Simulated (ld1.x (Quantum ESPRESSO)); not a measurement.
**What the settings do to the TM potential of Pu (Z = 94)**

Base potential:

* Element: Pu (Z = 94)
* Generator: ld1.x (Quantum ESPRESSO) 7.5
* Type: norm-conserving Troullier–Martins (Kleinman–Bylander form)
* Functional: PBEsol
* Relativity: scalar-relativistic
* Frozen core: [Rn]
* Valence charge: 8
* Reference configuration: 5f6 6d0 7s2 7p0
* Partial waves: 7s (bound): rc 3.75 bohr; 7p (bound, empty): rc 3.85 bohr; 5f (bound): rc 1.25 bohr; 6d (bound, empty): rc 3.55 bohr
* Local potential: the d channel
* Core correction: a·sin(br)/r model core inside 0.65 bohr

All-electron outer shells of the reference configuration (PBEsol, scalar-relativistic, ld1.x):

| shell | level (eV) | outermost node (bohr) | outermost maximum (bohr) |
| --- | --- | --- | --- |
| 6s | -49.08 | 0.75 | 1.29 |
| 6p | -22.41 | 0.85 | 1.56 |
| 7s | -3.88 | 1.69 | 3.47 |
| 5f | -2.00 | 0.42 | 0.99 |
| 6d | -1.34 | 1.03 | 2.48 |
| 7p | -0.93 | 2.18 | 5.11 |

Cutoffs, loose and tight: the cutoffs (Ry, on a coarse ladder) from which the occupation-weighted sum of valence levels, in a spherical-Bessel basis at the reference potential, stays within 10 and 1 mRy of its value at 400 Ry. They do not see the model core or the augmentation charge, which bear on the density cutoff. Test errors are all-electron minus pseudo excitation energies from the reference, over the configurations 5f6 6d0 7s1 7p0; 5f6 6d0 7s0 7p0; 5f5 6d0 7s0 7p0; 5f5 6d1 7s1 7p0; 5f6 6d0.5 7s1.5 7p0; 5f6 6d0 7s0 7p1; 5f6 6d0 7s1.5 7p0. A dash means not determined; rows that change the core or the reference have their own tests. The largest error is taken over the tests solved by every variant that gives reliable tests at all: 5f5 6d0 7s0 7p0; 5f6 6d0 7s0 7p0; 5f6 6d0 7s0 7p1; 5f6 6d0 7s1 7p0; 5f6 6d0 7s1.5 7p0; 5f6 6d0.5 7s1.5 7p0.

A true bound ghost makes a file unfit for plane-wave use even where its test errors are small: the radial tests pick states by their node count and pass the ghost by. Where a test does run into it, the solver fails or the error is huge.

| change | outcome | cutoff, loose | cutoff, tight | bound ghosts | largest test error (meV) |
| --- | --- | --- | --- | --- | --- |
| base | generated | 140 Ry | 160 Ry | s | -921 |
| functional LDA (PZ) | generated | 140 Ry | 160 Ry | s | -899 |
| wave 5f (bound): rc 1.25 bohr becomes 5f (bound): rc 1.32 bohr | generated | 140 Ry | 160 Ry | s | -921 |
| wave 7p (bound): rc 3.85 bohr becomes 7p (bound): rc 5.90 bohr | generated | 140 Ry | 160 Ry | s | -921 |
| reference 5f6 6d0 7s1.75 7p0 | generated | 140 Ry | 160 Ry | s | -915 |
| wave 6d (bound): rc 3.55 bohr becomes 6d (bound): rc 3.22 bohr | generated | 140 Ry | 160 Ry | s | -922 |
| type PAW; waves now 7s (bound): rcut 3.25, rcutus 3.75 bohr; 7s channel at 0.55 Ry: rcut 3.25, rcutus 3.75 bohr; 7p (bound): rcut 3.35, rcutus 3.85 bohr; 7p channel at 0.25 Ry: rcut 3.35, rcutus 3.85 bohr; 6d (bound): rcut 3.10, rcutus 3.55 bohr; 6d channel at 0.65 Ry: rcut 3.10, rcutus 3.55 bohr; 5f (bound): rcut 1.10, rcutus 1.25 bohr; 5f channel at 1.3 Ry: rcut 1.10, rcutus 1.25 bohr; local potential all-electron potential smoothed inside 1.10 bohr (lloc = -1); augmentation PSQ, inside the norm-conserving radii | failed: run_pseudo: Errors in PS-KS equation | – | – | – | – |
| all radii but the core radius scaled by about 1.40 (s 5.26, p 5.40, d 4.98, f 1.76 bohr) | generated | 100 Ry | 110 Ry | none | -1489 |

Timing: 8 timed runs behind this (1 unconverged or failed) lasted 1.4 to 3.6 s of wall time each (median 2.9 s), on one thread (processor not recorded).
